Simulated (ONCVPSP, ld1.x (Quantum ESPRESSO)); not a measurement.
**Pseudopotentials across the periodic table**

Generated with ld1.x 7.5 (TM, RRKJ, ultrasoft, PAW), atompaw 4.2 or ONCVPSP 4.0.1. The cutoff is in Ry: for ld1.x and atompaw files where the sum of valence levels is converged to 10 mRy in a Bessel basis, for ONCV files where the hardest occupied wave has 1 mHa per electron of residual kinetic energy. The error is the largest all-electron minus pseudo excitation energy over each file’s own four to seven test configurations (ionisations up to +4, promotions, holes and added fractions of an electron), all of which were solved. The labels leave out finer settings (local radius, basis sizes, second energies), which also bear on the numbers. Spin-polarised tests are not counted. The rows are a selection from randomly drawn settings: files with unsolved tests, undetermined cutoffs or missed reference levels are left out.

A true bound ghost makes a file unfit for plane-wave use even where its test errors are small: the radial tests pick states by their node count and pass the ghost by.

| element | potential | cutoff (Ry) | largest error (meV) | bound ghosts |
| --- | --- | --- | --- | --- |
| Cl | ONCV, revPBE, scalar-relativistic, rc 1.05/1.45/1.60 (spd), local smoothed, core correction yes, reference 3s2 3p5, qcut 5.1/3.4/3.2, projectors 2/2/2 | 99 | +39 | s |
| V | PAW, BP86, scalar-relativistic, rc 2.70/3.40/1.00/2.90 (spdf), local smoothed, core correction yes, reference 3d3 4s1 4p0 | 100 | -533 | none |
| Te | ONCV, PBE, scalar-relativistic, rc 1.55/2.25/1.50 (spd), local smoothed, core correction yes, reference 4d10 5s2 5p4, qcut 3.8/4/12.2, projectors 2/1/1 | 94 | -370 | none |
| Ba | ONCV, PBE, scalar-relativistic, rc 3.00/3.35/3.35 (spd), local smoothed, core correction no, reference 5s2 5p6 6s1.75 6p0.25, qcut 3.8/4.9/2.7, projectors 2/2/1 | 9 | -40 | none |
| Ir | TM, PBEsol, fully relativistic, rc 2.05/1.50/1.50 (spd), local s, core correction no, reference 5p6 5d7 6s1 6p0 | 70 | -1420 | none |
| Pa | RRKJ, PBE, scalar-relativistic, rc 2.80/4.00/3.95/2.60 (spdf), local s, core correction yes, reference 5f2 6d1 7s2 7p0 | 30 | -322 | none |

Question: Fill in the row for Ge: RRKJ, PBE, scalar-relativistic, rc 1.40/2.15/0.80 (spd), local s, core correction yes, reference 3d10 4s1.75 4p2.25.

Answer: cutoff 300 Ry, largest error -997 meV, bound ghosts: none.

Question: Fill in the row for As: ONCV, PBE, scalar-relativistic, rc 1.70/1.85 (sp), local smoothed, core correction no, reference 4s2 4p1, qcut 2.9/4.6, projectors 1/2.

Answer: cutoff 104 Ry, largest error +29 meV, bound ghosts: none.

Question: Fill in the row for C: TM, LDA (PZ), fully relativistic, rc 0.90/1.50/1.45 (spd), local s, core correction yes, reference 2s2 2p2.

Answer: cutoff 55 Ry, largest error +231 meV, bound ghosts: none.

Cost: 9 timed runs behind this took 2.3 to 5.4 s of wall time each (median 3.6 s), on one thread (processor not recorded).
